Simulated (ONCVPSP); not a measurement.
dysprosium (Dy): ONCV pseudisation with PBEsol, scalar-relativistic reference atom.

```
Element                 : dysprosium (Dy)
Generator               : ONCVPSP 4.0.1
Type                    : optimised norm-conserving Vanderbilt (ONCV)
Functional              : PBEsol
Relativity              : scalar-relativistic
Frozen core             : [Kr] 4d10
Valence charge          : 20
Reference configuration : 4f10 5s2 5p6 6s1.5 6p0.5
Partial waves           : 5s+6s: rc 2.00 bohr, ncon 4, nbas 8, qcut 7.1 1/bohr, 3 projectors, debl 1.2 Ha; 5p+6p: rc 2.15 bohr, ncon 5, nbas 10, qcut 6.8 1/bohr, 2 projectors; d scattering state at 0.22 Ha: rc 1.65 bohr, ncon 3, nbas 6, qcut 5.7 1/bohr, 2 projectors, debl 1.1 Ha; 4f: rc 1.30 bohr, ncon 4, nbas 8, qcut 13.3 1/bohr, 2 projectors, debl 3.6 Ha
Local potential         : polynomial inside 0.95 bohr (lpopt 5, dvloc0 0 Ha)
Core correction         : Teter function, fcfact 3.75, rcfact 1.2
```

(1) Does this generation succeed?

## Answers

(1) No. ONCVPSP 4.0.1 stopped with "sratom123: lschfb convergence ERROR n,l,iter= 4 3 4": the all-electron bound-state solver failed for one shell.

Run time: the ONCVPSP run behind this lasted 0.04 s of wall time on one thread (processor not recorded).
